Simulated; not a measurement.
Correlation energies from several functionals, in hartree. Species: Lr3+ [Rn] 5f14; Pb2+ [Hg]; Ac71+ [Ar]; Cs37+ [Ar]; Xe3+ [Kr] 4d10 5s2 5p3. Method: non-relativistic Kohn-Sham, LDA (Slater exchange, Perdew-Wang correlation), spin-polarised, spherical densities, point nucleus; computed with a radial shooting solver on a logarithmic mesh with Libxc functionals. Every spin shell is full or empty, so the densities are truly spherical. Functionals are evaluated on that one density, not self-consistently.

\begin{tabular}{lrrrrr}
functional & Lr3+ & Pb2+ & Ac71+ & Cs37+ & Xe3+ \\ \hline
PW92 & -10.979 & -8.4606 & -2.4547 & -2.1739 & -5.0069 \\
VWN5 & -11.022 & -8.4950 & -2.4616 & -2.1818 & -5.0291 \\
LYP & -5.6299 & -4.3968 & -0.96122 & -0.93485 & -2.6263 \\
P86 & -7.3990 & -5.5922 & -1.5525 & -1.2580 & -3.1610 \\
AM05 & -10.407 & -7.9774 & -2.2482 & -1.9898 & -4.6731 \\
TPSS & -6.6150 & -4.9772 & -0.91457 & -0.88869 & -2.7861 \\
SCAN & -6.6791 & -5.0118 & -0.91903 & -0.88545 & -2.7845 \\
r2SCAN & -6.6802 & -5.0277 & -0.92700 & -0.89377 & -2.8023 \\
\end{tabular}

Run times: 5 timed runs behind this needed 0.07 to 0.24 s of wall time each (median 0.15 s), on one thread (processor not recorded).
